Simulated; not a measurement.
Reactions of `OB(O)[SiH3]`.

Isolated molecules relaxed with PBE0-D4/def2-TZVP; ΔE leaves out vibrations. CCSD(T)/CBS adds triple-zeta CCSD(T) − MP2 to the extrapolated MP2 energy (def2 sets, frozen cores). This one scheme is used for every species. DFT in def2-TZVPP. For Se outer-core shells are correlated without core-valence functions, which leaves a few kJ/mol of doubt a bond. Scalar relativity is left out up to krypton. One conformer a species, not always the lowest.

```csv
reaction,CCSD/CBS(def2) (kcal/mol),HF/CBS(def2) (kcal/mol),r2SCAN-D4 (kcal/mol),CCSD(T)/CBS(def2) (kcal/mol)
`OB(O)[SiH3]` + silanol → `OB(O)O[SiH3]` + SiH₄,-39.8,-45.9,-39.2,-39.0
`OB(O)[SiH3]` + `OB(O)F` → `OB(F)O[SiH3]` + `OBO`,-30.7,-36.3,-28.6,-29.8
`OB(O)[SiH3]` + `[NH2][AlH][NH2]` → `NB(O)O` + `[NH2][AlH][SiH3]`,-9.8,-11.3,-10.7,-9.5
`OB(O)[SiH3]` + `OP[SiH3]` → `OP([SiH3])[SiH3]` + `OBO`,-12.9,-11.8,-13.7,-13.2
`OB(O)[SiH3]` + H₂Se → `[SiH3][SeH]` + `OBO`,-23.5,-25.3,-22.6,-23.2
`OB(O)[SiH3]` + `C=C[SiH2]N` → `C=C[SiH2]N[SiH3]` + `OBO`,-22.9,-26.1,-20.9,-22.5
`OB(O)[SiH3]` + H–F → `OB(O)F` + SiH₄,-42.0,-50.5,-43.1,-40.8
`OB(O)[SiH3]` + `[SiH3]C1=CN1` → `[SiH3]C1=CN1[SiH3]` + `OBO`,-14.6,-16.9,-14.4,-14.8
`OB(O)[SiH3]` + `[CH3][Al]([CH3])[OH]` → `[CH3][Al]([CH3])[O]B(O)O` + SiH₄,-40.5,-46.9,-39.9,-39.6
`OB(O)[SiH3]` + `CSS` → `CSS[SiH3]` + `OBO`,-22.7,-22.9,-22.3,-22.9
```

Largest T1 diagnostic: 0.014, for `OP([SiH3])[SiH3]`.

Wall-clock times of runs on species here (2 to 15 atoms): PBE0-D4/def2-TZVPP single point (23 runs), 0.15 to 6.5 s each on 2 to 4 threads, plus one NVIDIA H100 GPU for one of the runs; PBE0-D4/def2-TZVP vibrational analysis (19 runs), 1.2 s to 5.3 min each on 2 to 4 threads. They ran on various AMD EPYC, Arm Neoverse and Intel Xeon processors (where recorded). Some hosts and some GPUs were shared with other jobs. The program was a development build.
